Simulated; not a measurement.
Results of a calculation; reference values are marked as such.
Correlation energies from several functionals, in hartree. Species: Am+ [Rn] 5f7 7s1; Xe3+ [Kr] 4d10 5s2 5p3; Cn [Rn] 5f14 6d10 7s2. Level of theory: non-relativistic Kohn-Sham, PBE, spin-polarised, spherical densities, point nucleus (a radial shooting solver on a logarithmic mesh with Libxc functionals). Every spin shell is full or empty, so the densities are truly spherical. Functionals are evaluated on that one density, not self-consistently.

| functional | Am+ | Xe3+ | Cn |
|---|---|---|---|
| PW92 | -9.9795 | -5.0070 | -12.205 |
| VWN5 | -10.019 | -5.0292 | -12.251 |
| Wigner | -4.9848 | -2.6783 | -6.0869 |
| PBEsol | -6.6387 | -3.1530 | -8.2425 |
| PW91 | -6.3732 | -3.0163 | -7.9250 |
| AM05 | -9.4390 | -4.6734 | -11.581 |
| B95 | -7.4330 | -3.4290 | -9.2860 |
| Tao-Mo | -5.8346 | -2.6954 | -7.2921 |

Run times: 3 timed runs behind this took 0.2 to 0.33 s of wall time each, on one thread (processor not recorded).
